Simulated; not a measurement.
Nudged elastic band run: CH8BFN2O

Input file:

```yaml
crystal:
  periodic: [false, false, false]
  atoms:
    - { symbol: B, position_ang: [-0.543366, -0.38842, -0.507872] }
    - { symbol: F, position_ang: [-1.097322, -0.177335, 0.733541] }
    - { symbol: "N", position_ang: [0.518756, 0.454313, -0.890066] }
    - { symbol: H, position_ang: [0.829999, 1.193151, -0.266374] }
    - { symbol: H, position_ang: [0.997849, 0.400027, -1.775141] }
    - { symbol: "N", position_ang: [-1.104926, -1.430818, -1.280726] }
    - { symbol: H, position_ang: [-1.855844, -2.002243, -0.926522] }
    - { symbol: H, position_ang: [-0.781896, -1.691853, -2.198436] }
    - { symbol: O, position_ang: [0.233288, 2.168613, 1.480973] }
    - { symbol: C, position_ang: [-0.790261, 3.023932, 0.985904] }
    - { symbol: H, position_ang: [-1.182289, 2.683234, 0.014442] }
    - { symbol: H, position_ang: [-1.628387, 3.114304, 1.69465] }
    - { symbol: H, position_ang: [-0.340789, 4.013132, 0.855124] }
    - { symbol: H, position_ang: [-0.185512, 1.296963, 1.595702] }
basis:
  gaussian: { orbitals: "6-31G*" }
hamiltonian:
  xc: r2scan
  dispersion: d4
neb:
  order_check: false
  images: 9
  f_tol: 0.03
  max_iterations: 60
  final_atoms:
    - { symbol: B, position_ang: [-0.18419804, 0.90830208, -0.19910218] }
    - { symbol: F, position_ang: [-0.09979211, -2.12441061, 0.28952428] }
    - { symbol: "N", position_ang: [1.06897427, 0.13919027, -0.13924795] }
    - { symbol: H, position_ang: [1.34977295, -0.27208359, -1.02500369] }
    - { symbol: H, position_ang: [1.85036206, 0.64894249, 0.26113579] }
    - { symbol: "N", position_ang: [-1.3206098, 0.27483951, -0.74807805] }
    - { symbol: H, position_ang: [-1.31816829, -0.73963897, -0.76475206] }
    - { symbol: H, position_ang: [-2.24140473, 0.6867783, -0.75272474] }
    - { symbol: O, position_ang: [-0.1435624, 2.18235086, 0.31566352] }
    - { symbol: C, position_ang: [-1.35032287, 2.914495, 0.44411023] }
    - { symbol: H, position_ang: [-2.10892259, 2.3458151, 1.00127705] }
    - { symbol: H, position_ang: [-1.12647777, 3.83486826, 0.99185658] }
    - { symbol: H, position_ang: [-1.75914946, 3.18266738, -0.54120882] }
    - { symbol: H, position_ang: [0.45279878, -1.32511608, 0.38174903] }
  initial_path:
    images:
      - { positions_ang: [[-0.543366, -0.38842, -0.507872], [-1.097322, -0.177335, 0.733541], [0.518756, 0.454313, -0.890066], [0.829999, 1.193151, -0.266374], [0.997849, 0.400027, -1.775141], [-1.104926, -1.430818, -1.280726], [-1.855844, -2.002243, -0.926522], [-0.781896, -1.691853, -2.198436], [0.233288, 2.168613, 1.480973], [-0.790261, 3.023932, 0.985904], [-1.182289, 2.683234, 0.014442], [-1.628387, 3.114304, 1.69465], [-0.340789, 4.013132, 0.855124], [-0.185512, 1.296963, 1.595702]] }
      - { positions_ang: [[-0.43934231, -0.31332472, -0.41117686], [-0.883654, -0.15393404, 0.91581708], [0.67925932, 0.35841676, -0.87114107], [1.01705253, 0.76509099, -0.42749743], [1.15763856, 0.49771191, -1.62935016], [-1.15642985, -1.13600188, -1.1851244], [-1.89511578, -1.75345254, -0.88705774], [-0.94323001, -1.17683145, -2.0404502], [0.14701724, 2.05181805, 1.29673316], [-0.90727185, 2.8931705, 0.87741763], [-1.37827368, 2.50335612, -0.00348192], [-1.64923634, 3.02228672, 1.64678396], [-0.50312689, 3.86797605, 0.65596424], [-0.17598694, 1.23071752, 1.57776271]] }
      - { positions_ang: [[-0.33531862, -0.23822943, -0.31448172], [-0.66998601, -0.13053307, 1.09809316], [0.83976263, 0.26252052, -0.85221614], [1.20410606, 0.33703098, -0.58862086], [1.31742811, 0.59539682, -1.48355931], [-1.2079337, -0.84118575, -1.08952279], [-1.93438755, -1.50466208, -0.84759348], [-1.10456402, -0.66180989, -1.88246439], [0.06074648, 1.9350231, 1.11249332], [-1.0242827, 2.76240899, 0.76893126], [-1.57425835, 2.32347824, -0.02140585], [-1.67008569, 2.93026944, 1.59891791], [-0.66546477, 3.7228201, 0.45680448], [-0.16646188, 1.16447205, 1.55982341]] }
      - { positions_ang: [[-0.23129492, -0.16313415, -0.21778658], [-0.45631801, -0.10713211, 1.28036925], [1.00026595, 0.16662428, -0.83329121], [1.39115959, -0.09102904, -0.74974429], [1.47721767, 0.69308173, -1.33776847], [-1.25943755, -0.54636963, -0.99392119], [-1.97365933, -1.25587163, -0.80812922], [-1.26589803, -0.14678834, -1.72447859], [-0.02552428, 1.81822815, 0.92825347], [-1.14129355, 2.63164749, 0.66044489], [-1.77024303, 2.14360036, -0.03932977], [-1.69093503, 2.83825216, 1.55105187], [-0.82780266, 3.57766415, 0.25764473], [-0.15693682, 1.09822657, 1.54188412]] }
      - { positions_ang: [[-0.12727123, -0.08803886, -0.12109144], [-0.24265001, -0.08373115, 1.46264533], [1.16076927, 0.07072803, -0.81436629], [1.57821312, -0.51908905, -0.91086772], [1.63700723, 0.79076665, -1.19197763], [-1.3109414, -0.2515535, -0.89831959], [-2.01293111, -1.00708117, -0.76866496], [-1.42723203, 0.36823321, -1.56649279], [-0.11179504, 1.7014332, 0.74401363], [-1.2583044, 2.50088599, 0.55195852], [-1.96622771, 1.96372248, -0.05725369], [-1.71178437, 2.74623488, 1.50318583], [-0.99014054, 3.4325082, 0.05848497], [-0.14741176, 1.03198109, 1.52394482]] }
      - { positions_ang: [[-0.02324754, -0.01294358, -0.0243963], [-0.02898201, -0.06033018, 1.64492141], [1.32127258, -0.02516821, -0.79544136], [1.76526665, -0.94714906, -1.07199115], [1.79679679, 0.88845156, -1.04618679], [-1.36244525, 0.04326262, -0.80271798], [-2.05220288, -0.75829071, -0.72920069], [-1.58856604, 0.88325477, -1.40850699], [-0.1980658, 1.58463824, 0.55977379], [-1.37531525, 2.37012448, 0.44347215], [-2.16221238, 1.7838446, -0.07517762], [-1.73263372, 2.6542176, 1.45531979], [-1.15247843, 3.28735226, -0.14067479], [-0.13788671, 0.96573562, 1.50600553]] }
      - { positions_ang: [[-0.05543764, 0.17130555, -0.05933748], [-0.04314403, -0.47314627, 1.37384198], [1.27081292, 0.00770349, -0.66420268], [1.68216791, -0.81213597, -1.06259366], [1.80750984, 0.84054974, -0.78472227], [-1.35407816, 0.089578, -0.79179], [-1.90539597, -0.75456036, -0.73631097], [-1.71913378, 0.84395947, -1.27735054], [-0.18716512, 1.70418077, 0.51095174], [-1.37031678, 2.47899859, 0.44359977], [-2.15155442, 1.8962387, 0.14011332], [-1.61140253, 2.89034773, 1.36262714], [-1.27381264, 3.26641528, -0.2207816], [-0.01974961, 0.50756528, 1.28115423]] }
      - { positions_ang: [[-0.08762774, 0.35555468, -0.09427865], [-0.05730605, -0.88596235, 1.10276256], [1.22035326, 0.04057518, -0.53296399], [1.59906917, -0.67712287, -1.05319617], [1.8182229, 0.79264793, -0.52325775], [-1.34571107, 0.13589338, -0.78086201], [-1.75858905, -0.75083001, -0.74342124], [-1.84970152, 0.80466418, -1.14619409], [-0.17626444, 1.82372329, 0.46212968], [-1.3653183, 2.58787269, 0.44372738], [-2.14089647, 2.0086328, 0.35540425], [-1.49017134, 3.12647786, 1.2699345], [-1.39514684, 3.24547831, -0.3008884], [0.09838749, 0.04939494, 1.05630293]] }
      - { positions_ang: [[-0.11981784, 0.53980382, -0.12921983], [-0.07146807, -1.29877844, 0.83168313], [1.1698936, 0.07344688, -0.40172531], [1.51597043, -0.54210978, -1.04379867], [1.82893595, 0.74474611, -0.26179324], [-1.33734398, 0.18220875, -0.76993403], [-1.61178213, -0.74709967, -0.75053151], [-1.98026926, 0.76536889, -1.01503764], [-0.16536376, 1.94326581, 0.41330763], [-1.36031983, 2.69674679, 0.443855], [-2.13023851, 2.1210269, 0.57069519], [-1.36894015, 3.362608, 1.17724186], [-1.51648105, 3.22454133, -0.38099521], [0.21652458, -0.4087754, 0.83145163]] }
      - { positions_ang: [[-0.15200794, 0.72405295, -0.16416101], [-0.08563009, -1.71159452, 0.56060371], [1.11943394, 0.10631857, -0.27048663], [1.43287169, -0.40709668, -1.03440118], [1.83964901, 0.6968443, -0.00032872], [-1.32897689, 0.22852413, -0.75900604], [-1.46497521, -0.74336932, -0.75764178], [-2.110837, 0.72607359, -0.88388119], [-0.15446308, 2.06280834, 0.36448557], [-1.35532135, 2.80562089, 0.44398262], [-2.11958055, 2.233421, 0.78598612], [-1.24770896, 3.59873813, 1.08454922], [-1.63781525, 3.20360436, -0.46110202], [0.33466168, -0.86694574, 0.60660033]] }
      - { positions_ang: [[-0.18419804, 0.90830208, -0.19910218], [-0.09979211, -2.12441061, 0.28952428], [1.06897427, 0.13919027, -0.13924795], [1.34977295, -0.27208359, -1.02500369], [1.85036206, 0.64894249, 0.26113579], [-1.3206098, 0.27483951, -0.74807805], [-1.31816829, -0.73963897, -0.76475206], [-2.24140473, 0.6867783, -0.75272474], [-0.1435624, 2.18235086, 0.31566352], [-1.35032287, 2.914495, 0.44411023], [-2.10892259, 2.3458151, 1.00127705], [-1.12647777, 3.83486826, 0.99185658], [-1.75914946, 3.18266738, -0.54120882], [0.45279878, -1.32511608, 0.38174903]] }
```

Launched with:

```bash
$ dft run input.yaml --threads 4 --pin off --max-ram 5120MiB --backend cpu --events-out ev --progress --plain --runs-dir out
```

Output, in part (warnings, iteration lines):

```
NEB end point (image 0): max|allowed force component| = 2.698e-2 eV/Å (the criterion of neb.relax_end_points is 1.000e-2)
NEB end point (image 10): max|allowed force component| = 1.317e-2 eV/Å (the criterion of neb.relax_end_points is 1.000e-2)
NEB iter   1: max|band force component| = 1.896e2 eV/Å  barrier→ = 37.3161 eV  barrier← = 37.0230 eV  Δτ_max = 0.2000 Å  (316 SCF iters)
NEB iter   2: max|band force component| = 4.973e1 eV/Å  barrier→ = 10.6039 eV  barrier← = 10.3108 eV  Δτ_max = 0.2000 Å  (314 SCF iters)
NEB iter   3: max|band force component| = 3.003e1 eV/Å  barrier→ = 5.7785 eV  barrier← = 5.4853 eV  Δτ_max = 0.2000 Å  (300 SCF iters)
NEB iter   4: max|band force component| = 1.080e1 eV/Å  barrier→ = 1.9322 eV  barrier← = 1.6391 eV  Δτ_max = 0.2000 Å  (285 SCF iters)
NEB iter   5: max|band force component| = 7.832e0 eV/Å  barrier→ = 1.9366 eV  barrier← = 1.6435 eV  Δτ_max = 0.2000 Å  (291 SCF iters)
NEB iter   6: max|band force component| = 7.240e0 eV/Å  barrier→ = 2.3453 eV  barrier← = 2.0522 eV  Δτ_max = 0.2000 Å  (284 SCF iters)
NEB iter   7: max|band force component| = 2.657e0 eV/Å  barrier→ = 1.3216 eV  barrier← = 1.0285 eV  Δτ_max = 0.2000 Å  (269 SCF iters)
NEB iter   8: max|band force component| = 8.957e0 eV/Å  barrier→ = 2.8050 eV  barrier← = 2.5119 eV  Δτ_max = 0.1009 Å  (266 SCF iters)
NEB iter   9: max|band force component| = 3.514e0 eV/Å  barrier→ = 0.8739 eV  barrier← = 0.5808 eV  Δτ_max = 0.2000 Å  (259 SCF iters)
NEB iter  10: max|band force component| = 1.672e0 eV/Å  barrier→ = 0.8894 eV  barrier← = 0.5962 eV  Δτ_max = 0.1995 Å  (289 SCF iters)
NEB iter  11: max|band force component| = 1.059e0 eV/Å  barrier→ = 0.8905 eV  barrier← = 0.5973 eV  Δτ_max = 0.2000 Å  (270 SCF iters)
NEB iter  12: max|band force component| = 1.039e0 eV/Å  barrier→ = 0.8781 eV  barrier← = 0.5849 eV  Δτ_max = 0.2000 Å  (263 SCF iters)
NEB iter  13: max|band force component| = 7.600e-1 eV/Å  barrier→ = 0.8428 eV  barrier← = 0.5496 eV  Δτ_max = 0.2000 Å  (264 SCF iters)
NEB iter  14: max|band force component| = 7.417e-1 eV/Å  barrier→ = 0.9256 eV  barrier← = 0.6324 eV  Δτ_max = 0.2000 Å  (260 SCF iters)
NEB iter  15: max|band force component| = 6.872e-1 eV/Å  barrier→ = 1.3317 eV  barrier← = 1.0385 eV  Δτ_max = 0.1006 Å  (265 SCF iters)
NEB iter  16: max|band force component| = 1.660e0 eV/Å  barrier→ = 1.7139 eV  barrier← = 1.4208 eV  Δτ_max = 0.0502 Å  (264 SCF iters)
NEB iter  17: max|band force component| = 1.643e0 eV/Å  barrier→ = 1.7330 eV  barrier← = 1.4399 eV  Δτ_max = 0.0503 Å  (267 SCF iters)
NEB iter  18: max|band force component| = 1.327e0 eV/Å  barrier→ = 1.7049 eV  barrier← = 1.4118 eV  Δτ_max = 0.1001 Å  (263 SCF iters)
NEB iter  19: max|band force component| = 1.060e0 eV/Å  barrier→ = 1.7033 eV  barrier← = 1.4101 eV  Δτ_max = 0.2000 Å  (259 SCF iters)
NEB iter  20: max|band force component| = 1.806e0 eV/Å  barrier→ = 1.7374 eV  barrier← = 1.4442 eV  Δτ_max = 0.1011 Å  (270 SCF iters)
NEB iter  21: max|band force component| = 1.971e0 eV/Å  barrier→ = 1.4423 eV  barrier← = 1.1491 eV  Δτ_max = 0.0999 Å  (260 SCF iters)
NEB iter  22: max|band force component| = 2.067e0 eV/Å  barrier→ = 1.0114 eV  barrier← = 0.7183 eV  Δτ_max = 0.1987 Å  (271 SCF iters)
NEB iter  23: max|band force component| = 3.120e0 eV/Å  barrier→ = 0.9434 eV  barrier← = 0.6503 eV  Δτ_max = 0.0998 Å  (266 SCF iters)
NEB iter  24: max|band force component| = 2.530e0 eV/Å  barrier→ = 0.9892 eV  barrier← = 0.6961 eV  Δτ_max = 0.1993 Å  (261 SCF iters)
NEB iter  25: max|band force component| = 2.246e0 eV/Å  barrier→ = 1.1451 eV  barrier← = 0.8520 eV  Δτ_max = 0.2000 Å  (255 SCF iters)
NEB iter  26: max|band force component| = 1.999e0 eV/Å  barrier→ = 1.2762 eV  barrier← = 0.9831 eV  Δτ_max = 0.1983 Å  (271 SCF iters)
NEB iter  27: max|band force component| = 1.435e0 eV/Å  barrier→ = 1.3089 eV  barrier← = 1.0158 eV  Δτ_max = 0.2000 Å  (272 SCF iters)
NEB iter  28: max|band force component| = 2.529e0 eV/Å  barrier→ = 1.4079 eV  barrier← = 1.1147 eV  Δτ_max = 0.1003 Å  (287 SCF iters)
NEB iter  29: max|band force component| = 8.857e-1 eV/Å  barrier→ = 1.3566 eV  barrier← = 1.0635 eV  Δτ_max = 0.2000 Å  (265 SCF iters)
NEB iter  30: max|band force component| = 9.948e-1 eV/Å  barrier→ = 1.3186 eV  barrier← = 1.0254 eV  Δτ_max = 0.2000 Å  (278 SCF iters)
NEB iter  31: max|band force component| = 9.805e-1 eV/Å  barrier→ = 1.2419 eV  barrier← = 0.9487 eV  Δτ_max = 0.2000 Å  (267 SCF iters)
NEB iter  32: max|band force component| = 8.309e-1 eV/Å  barrier→ = 1.2247 eV  barrier← = 0.9315 eV  Δτ_max = 0.2000 Å  (265 SCF iters)
NEB iter  33: max|band force component| = 9.554e-1 eV/Å  barrier→ = 1.7548 eV  barrier← = 1.4616 eV  Δτ_max = 0.1002 Å  (265 SCF iters)
NEB iter  34: max|band force component| = 2.108e0 eV/Å  barrier→ = 1.9468 eV  barrier← = 1.6536 eV  Δτ_max = 0.0501 Å  (257 SCF iters)
NEB iter  35: max|band force component| = 1.384e0 eV/Å  barrier→ = 1.8335 eV  barrier← = 1.5403 eV  Δτ_max = 0.0501 Å  (265 SCF iters)
NEB iter  36: max|band force component| = 8.517e-1 eV/Å  barrier→ = 1.7253 eV  barrier← = 1.4322 eV  CI = image 4  Δτ_max = 0.1004 Å  (266 SCF iters)
NEB iter  37: max|band force component| = 5.340e-1 eV/Å  barrier→ = 1.6403 eV  barrier← = 1.3471 eV  CI = image 4  Δτ_max = 0.2000 Å  (259 SCF iters)
NEB iter  38: max|band force component| = 4.046e-1 eV/Å  barrier→ = 1.5268 eV  barrier← = 1.2336 eV  CI = image 4  Δτ_max = 0.1736 Å  (258 SCF iters)
NEB iter  39: max|band force component| = 2.713e-1 eV/Å  barrier→ = 1.4962 eV  barrier← = 1.2030 eV  CI = image 4  Δτ_max = 0.1989 Å  (262 SCF iters)
NEB iter  40: max|band force component| = 3.046e-1 eV/Å  barrier→ = 1.4823 eV  barrier← = 1.1892 eV  CI = image 4  Δτ_max = 0.1000 Å  (262 SCF iters)
NEB iter  41: max|band force component| = 2.729e-1 eV/Å  barrier→ = 1.4804 eV  barrier← = 1.1873 eV  CI = image 4  Δτ_max = 0.1004 Å  (261 SCF iters)
NEB iter  42: max|band force component| = 1.796e-1 eV/Å  barrier→ = 1.4793 eV  barrier← = 1.1861 eV  CI = image 4  Δτ_max = 0.1003 Å  (262 SCF iters)
NEB iter  43: max|band force component| = 3.101e-1 eV/Å  barrier→ = 1.4782 eV  barrier← = 1.1851 eV  CI = image 4  Δτ_max = 0.0502 Å  (260 SCF iters)
NEB iter  44: max|band force component| = 1.196e-1 eV/Å  barrier→ = 1.4782 eV  barrier← = 1.1851 eV  CI = image 4  Δτ_max = 0.1005 Å  (267 SCF iters)
NEB iter  45: max|band force component| = 1.793e-1 eV/Å  barrier→ = 1.4781 eV  barrier← = 1.1849 eV  CI = image 4  Δτ_max = 0.0503 Å  (262 SCF iters)
NEB iter  46: max|band force component| = 6.400e-2 eV/Å  barrier→ = 1.4780 eV  barrier← = 1.1848 eV  CI = image 4  Δτ_max = 0.1004 Å  (270 SCF iters)
NEB iter  47: max|band force component| = 2.114e-1 eV/Å  barrier→ = 1.4780 eV  barrier← = 1.1848 eV  CI = image 4  Δτ_max = 0.0502 Å  (250 SCF iters)
NEB iter  48: max|band force component| = 7.766e-2 eV/Å  barrier→ = 1.4779 eV  barrier← = 1.1848 eV  CI = image 4  Δτ_max = 0.1005 Å  (252 SCF iters)
NEB iter  49: max|band force component| = 1.052e-1 eV/Å  barrier→ = 1.4779 eV  barrier← = 1.1848 eV  CI = image 4  Δτ_max = 0.0502 Å  (267 SCF iters)
NEB iter  50: max|band force component| = 3.560e-1 eV/Å  barrier→ = 1.4779 eV  barrier← = 1.1847 eV  CI = image 4  Δτ_max = 0.0251 Å  (268 SCF iters)
NEB iter  51: max|band force component| = 6.539e-2 eV/Å  barrier→ = 1.4779 eV  barrier← = 1.1847 eV  CI = image 4  Δτ_max = 0.0502 Å  (269 SCF iters)
NEB iter  52: max|band force component| = 1.243e-1 eV/Å  barrier→ = 1.4779 eV  barrier← = 1.1847 eV  CI = image 4  Δτ_max = 0.0250 Å  (262 SCF iters)
NEB iter  53: max|band force component| = 5.131e-2 eV/Å  barrier→ = 1.4778 eV  barrier← = 1.1847 eV  CI = image 4  Δτ_max = 0.0501 Å  (247 SCF iters)
NEB iter  54: max|band force component| = 5.973e-2 eV/Å  barrier→ = 1.4778 eV  barrier← = 1.1847 eV  CI = image 4  Δτ_max = 0.0502 Å  (250 SCF iters)
NEB iter  55: max|band force component| = 6.442e-2 eV/Å  barrier→ = 1.4778 eV  barrier← = 1.1847 eV  CI = image 4  Δτ_max = 0.0501 Å  (264 SCF iters)
NEB iter  56: max|band force component| = 9.991e-2 eV/Å  barrier→ = 1.4778 eV  barrier← = 1.1847 eV  CI = image 4  Δτ_max = 0.0250 Å  (248 SCF iters)
NEB iter  57: max|band force component| = 1.088e-1 eV/Å  barrier→ = 1.4778 eV  barrier← = 1.1847 eV  CI = image 4  Δτ_max = 0.0125 Å  (247 SCF iters)
NEB iter  58: max|band force component| = 5.787e-2 eV/Å  barrier→ = 1.4778 eV  barrier← = 1.1847 eV  CI = image 4  Δτ_max = 0.0250 Å  (251 SCF iters)
NEB iter  59: max|band force component| = 5.730e-2 eV/Å  barrier→ = 1.4778 eV  barrier← = 1.1847 eV  CI = image 4  Δτ_max = 0.0250 Å  (259 SCF iters)
NEB iter  60: max|band force component| = 6.571e-2 eV/Å  barrier→ = 1.4778 eV  barrier← = 1.1847 eV  CI = image 4  Δτ_max = 0.0125 Å  (244 SCF iters)
Error: NEB band did not converge after 60 iterations: max|band force component| = 6.57e-2 eV/Å (threshold 3.0e-2); raise `neb.max_iterations` in a new run, which can start from the last band evaluated (`neb.initial_path`, with `crystal.atoms` and `neb.final_atoms` set to its first and last images), …
```

It did not converge within its limit. The band didn't meet its force threshold, so its energies are provisional: the largest band force was still 0.07 eV/Å, and over the last iterations the top stayed at 1.48 eV. Neighbouring images lie up to 2.5 Å apart, so the band is torn or far too coarse. The orbitals stay closed-shell, which can raise the energy where a bond breaks towards radicals; this wasn't checked here.

Final band (atoms are numbered from 1 in the order of the input):

```
image  path coordinate (Å)  energy (kcal/mol)  B1–F2 (Å)  O9–H14 (Å)  B1–O9 (Å)
    0                 0.00                0.0       1.38        0.97       3.33
    1                 2.44                2.1       1.37        0.97       3.23
    2                 4.87                3.5       1.37        0.97       3.10
    3                 7.31                3.7       1.37        0.97       2.97
    4                 9.75               34.1       1.77        1.19       1.57
    5                12.27               10.6       3.15        1.63       1.41
    6                14.79               10.4       3.02        1.65       1.41
    7                17.32               10.8       3.00        1.69       1.42
    8                19.84               10.1       2.66        2.63       1.37
    9                22.36                9.0       2.82        2.89       1.37
   10                24.88                6.8       3.07        3.56       1.37
```

The run took 19 min on 4 threads of Arm Neoverse V1, with other jobs on the host, peak memory 0.2 GiB.
